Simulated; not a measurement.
**Ligand exchange: SiH3Br + C4H10S → SiH3(SH) + C4H9Br**

Species: SiH3Br `[SiH3]Br`, singlet; C4H10S `CCCCS`, singlet; SiH3(SH) (sulfanylsilane), singlet; C4H9Br `CCCCBr`, singlet. The partners trade Br for SH: Si–Br and C–SH bonds give way to Si–SH and C–Br.

Shapes, held fixed at every level: PBE0-D4/def2-TZVP. Flexible molecules stand in one conformer, not always the lowest. Programs: an electronic-structure code. The zero-point and thermal change to 298 K, harmonic and unscaled (PBE0-D4/def2-TZVP), is -1.2 kJ/mol.

```csv
level,kind,ΔH(298 K) (kJ/mol),less CCSD(T)/def2-TZVPP
HF/def2-TZVPP,Hartree–Fock,+41.0,+10.7
BHLYP-D4/def2-TZVPP,global hybrid,+35.1,+4.8
PBE0-D4/def2-TZVPP,global hybrid,+32.4,+2.1
B2PLYP/def2-TZVPP,double hybrid,+32.7,+2.4
MP2/def2-SVP,perturbation theory,+39.9,+9.6
MP2/def2-TZVPP,perturbation theory,+31.7,+1.4
CCSD(T)/def2-TZVPP,coupled cluster or CI,+30.3,0.0
```

The highest level, CCSD(T)/def2-TZVPP, gives ΔH(298 K) = +30.3 kJ/mol; the levels span +30.3 to +41.0. The column of differences is taken from that level and isn't an error. No measured value is set beside it here. Relativity is left out for Br. Outer-core shells of Br are correlated, in sets that cover them unevenly.

Timing: 24 timed runs behind this (inputs of 5 to 15 atoms) took 0.45 s to 18 min of wall time each (median 4.7 s), on 2 to 4 threads of AMD EPYC 7R13 or Arm Neoverse V1 (where recorded), plus one NVIDIA H100 GPU for 6 of the runs. Some hosts and some GPUs were shared, and the program was a development build.
